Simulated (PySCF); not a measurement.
## Structure from NMR data

An unknown has the formula C5H11NO2Si. Its calculated NMR data are:

1H NMR (300 MHz, computed): δ 6.32 (m, 1H), 6.18 (m, 1H), 5.80 (m, 1H), 4.50 (m, 2H), 4.40 (m, 2H), 2.78 (m, 1H), 1.30 (m, 1H), 0.68 (br s, 2H).

13C{1H} NMR (computed): δ 145.0 (CH), 141.0 (CH2), 68.6 (CH2, 2C), 34.9 (CH2).

- geometry from GFN2-xTB
- σ from GIAO-PBE0/pcSseg-1
- code: PySCF
- averaged over atoms made equivalent by symmetry, fast rotation or ring inversion, one conformer, non-relativistic Hamiltonian, isolated molecule

δ = σ(ref) − σ, references computed at the same level: 1H, 13C vs TMS.

**Question.** Which candidate is it?
A. CO[SiH](C#CCN)OC
B. C/C(=N\[SiH3])[C@H](C)OC=O
C. C=C[Si]1(N)OCCCO1

**Answer.** C. 

Rings plus π bonds: 2 (1 ring in the answer). 4 carbon signals for 5 carbons: some carbons are equivalent by symmetry or fast rotation. Carbon types of the structure: 1 × CH, 4 × CH2, leaving 2 H on heteroatoms. δC 145.0: alkene CH; an sp2 carbon of a C=C bond. δC 141.0: terminal =CH2 carbon; as expected for a trigonal carbon in a double bond. δC 68.6: sp3 CH2 bonded to O; deshielded by the electronegative neighbour. δC 34.9: sp3 CH2 in a ring; a saturated carbon with 2 carbon neighbours and no heteroatom attached. δH 0.68: hydrogen on a nitrogen bonded to Si; exchangeable, gas-phase position.

The others: CO[SiH](C#CCN)OC would give 3 signals for carbon-bound and other non-exchanging H, not 7; C/C(=N\[SiH3])[C@H](C)OC=O would give 5 carbon signals, not 4.

OH/NH shifts are gas-phase values; hydrogen bonding in solution moves them, usually downfield. Shifts are as computed. Against solution values, carbons near 30 ppm lie about +3 ppm off and those near 130 ppm about +5 ppm. Of 1211 compounds with measured shifts, 218 miss one by over three times the rms of a fit or turn the order of signals round; such compounds aren't used in these exercises. No couplings were computed; multiplicities are counted from neighbouring protons, with m where these are inequivalent, close in shift, in a saturated or five-membered ring or joined by F or P, and br s for small geminal =CH2 splittings.

Cost: 3 timed runs behind this (PBE0/pcSseg-1 NMR shielding; inputs of 20 atoms) took 36 to 74 s of wall time each, on one thread of Arm Neoverse V2 or Intel Xeon Platinum 8259CL. The hosts were shared with other jobs.
